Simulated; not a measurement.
Consider the substitution at a C–B bond: `BB(CF)[SiH2]O` + `OC(F)F` → `FCOC(F)F` + `BB[SiH2]O`.

Computed with an electronic-structure code on PBE0-D4/def2-TZVP structures; ΔE is electronic, products minus reactants. CCSD(T)/CBS adds triple-zeta CCSD(T) − MP2 to the extrapolated MP2 energy (def2 sets, frozen cores). Functionals use def2-TZVPP. One conformer a species, not always the lowest. Close contacts that the SMILES don't draw, and that count in the energies: H···B 1.34 Å in `BB[SiH2]O`.

| level | ΔE (kJ/mol) |
| --- | --- |
| PBE0-D4 | 39.2 |
| CCSD(T)/def2-TZVPP | 41.7 |

Task: What does CCSD(T)/CBS give? (An estimate is asked.)

Result: Computed: +41.1 kJ/mol. The listed levels differ from it by -1.9, 0.6 kJ/mol.

Largest T1 diagnostic among the species: 0.013.

From PBE to PBE0 (25 % exact exchange), in def2-TZVPP and without D4, ΔE moves by +6.6 kJ/mol. In def2-TZVPP, CCSD(T) changes the Hartree–Fock value by −66.0 kJ/mol (the triples alone add −12.5 kJ/mol) and MP2 changes it by −75.9 kJ/mol.

CCSD(T)/CBS has its own doubt, a few kJ/mol and more with outer-core shells, so smaller differences from it don't rank the levels.

Wall times of runs on species here (6 to 13 atoms): PBE0-D4/def2-TZVPP single point (4 runs), 1.4 to 4.4 s each; CCSD(T)/def2-TZVPP single point (4 runs), 18 s to 17 min each. They ran on 2 to 4 threads of Arm Neoverse V1 or Arm Neoverse V2 (where recorded). Some hosts were shared, and the program was a development build.
